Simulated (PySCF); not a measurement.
Geometry:
```csv
atom,x (Å),y (Å),z (Å)
W1,0.006,-0.005,0.006
N2,-0.018,-0.017,2.153
N3,-0.034,-0.021,3.261
C4,0.023,0.008,-2.013
O5,0.029,0.017,-3.159
C6,2.076,0.002,0.006
O7,3.219,0.007,-0.019
C8,-2.063,-0.009,-0.031
O9,-3.205,-0.010,-0.075
C10,0.001,2.064,0.000
O11,-0.005,3.206,-0.027
C12,0.004,-2.076,-0.021
O13,-0.001,-3.218,-0.059
```

[PySCF 2.14.0 with density-fitted response routines: GIAO KT2/pcSseg-1 (def2-TZVP on W) shieldings; geometry from PBE0-D3(BJ)/def2-SVP; one averaged value for each set of equivalent atoms; no solvent model; scalar relativity only through the core potential; single conformer]

Shifts are taken against calculated references (same method and geometry level): ¹³C (σ = 183.22 ppm) vs TMS; ¹⁵N (σ = 264.30 ppm) vs NH3; H2O for ¹⁷O (σ = 330.66 ppm).

```tsv
atoms	nucleus	count	δ (ppm)
C6/C8/C10/C12	¹³C	4	?
N3	¹⁵N	1	?
N2	¹⁵N	1	307.1
C4	¹³C	1	192.5
O5	¹⁷O	1	392.9
O7/O9/O11/O13	¹⁷O	4	392.1
```

**Question.** Estimate the values marked ?.

**Answer.** 
- C6/C8/C10/C12: 187.9 ppm, carbon bonded to O, W
- N3: 361.1 ppm, nitrogen bonded to N

W is described by an effective core potential, so it has no shielding of its own here; spin–orbit effects on the atoms bonded to it, which can be large, are absent, and the values of these neighbours are rough. Shifts are as computed, not scaled to solution data. Of 1309 compounds with measured shifts, 239 miss one by over three times the rms of a fit or turn the order of signals round; such compounds aren't used in these exercises. Unscaled 17O shifts of doubly bonded oxygen tend to come out too high, by tens of ppm or more. Experimental scales use liquid or dissolved standards, which lie at an offset from isolated NH3 (liquid NH3: subtract about 20 ppm) and H2O (liquid H2O: subtract about 36 ppm). Unscaled 15N shifts of sp2 nitrogen come out 20 to 40 ppm too high even then.

Cost: the KT2/pcSseg-1 W:def2-TZVP NMR shielding run behind this (13 atoms in its input) needed 61 s on one thread of Arm Neoverse V2, with a peak memory of 1.2 GiB. The host was shared with other jobs.
